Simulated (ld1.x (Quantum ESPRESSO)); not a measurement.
Configuration tests for Cu (PAW)

ld1.x (Quantum ESPRESSO) 7.5 input, shortened:

```
&input
   title='Cu', zed=29., rel=1, dft='PBE', iswitch=3,
   config='[Ar] 3d10 4s1 4p0'
 /
 &inputp
   pseudotype=3, lpaw=.true., tm=.true., lloc=-2, rcloc=1.15,
   nlcc=.true., new_core_ps=.true., rcore=0.95,
   which_augfun='PSQ', rmatch_augfun_nc=.true.
 /
6
4S  1  0   1.00   0.00  1.85  2.00  0.0
4S  1  0   0.00   0.10  1.85  2.00  0.0
4P  2  1   0.00   0.00  2.30  2.70  0.0
4P  2  1   0.00   5.30  2.30  2.70  0.0
3D  3  2  10.00   0.00  0.80  1.05  0.0
3D  3  2   0.00   1.90  0.80  1.05  0.0
 &test
   configts(1)='3d10 4s1 4p0'
 /
```

Energies are relative to the spin-unpolarised reference configuration 3d10 4s1 4p0; without spin polarisation the order of configurations can differ from experiment.

| valence configuration | charge | ΔE all-electron (eV) | error AE − PS (meV) |
| --- | --- | --- | --- |
| 3d10 4s0 4p0 | +1 | 8.148 | -5.5 |
| 3d9 4s0 4p0 | +2 | 29.480 | -54 |
| 3d8 4s0 4p0 | +3 | 68.500 | -467 |
| 3d7 4s0 4p0 | +4 | 128.209 | -1704 |
| 3d10 4s0 4p1 | 0 | 4.137 | -2.1 |
| 3d9 4s2 4p0 | 0 | 1.970 | -59 |
| 3d9 4s1 4p1 | 0 | 6.811 | -54 |

The calculation behind this needed 1.5 s (wall time) on one thread (processor not recorded).
